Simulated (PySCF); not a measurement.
Finite-field polarisability of Ag²⁺ (silver, charge +2)

[Kr] 4d9, 2D determinant. All numbers are calculated (PySCF 2.14, scalar relativity through the core potential, in aug-cc-pwCVDZ-PP with ECP28MDF (6s6p5d3f, 70 functions)). Frozen: 4s2 4p6. Energy changes in a uniform field (μhartree):

```csv
axis,F (au),HF,MP2,CCSD,CCSD(T)
x,0.0063,-99.732,-102.830,-102.151,-102.970
x,0.0126,-399.685,-413.084,-410.289,-413.690
z,0.0061,-101.032,-104.624,-103.872,-104.845
z,0.0122,-404.197,-418.579,-415.571,-419.468
```

By symmetry the remaining axis equals x.

Q: Derive α along x at CCSD(T) from the two fields.

A: With ΔE = −αF²/2 − γF⁴/24, α = −(16 ΔE(F) − ΔE(2F))/(6F²) = 5.181 bohr³.

Q: And the mean polarisability at each level?

A: The components xx, yy, zz at CCSD(T) are 5.181, 5.181, 5.635, the third axis being equal by symmetry to one of the two computed. Means: HF 5.158, MP2 5.324, CCSD 5.288, CCSD(T) 5.332 bohr³.

A double-zeta set is small for polarisabilities.
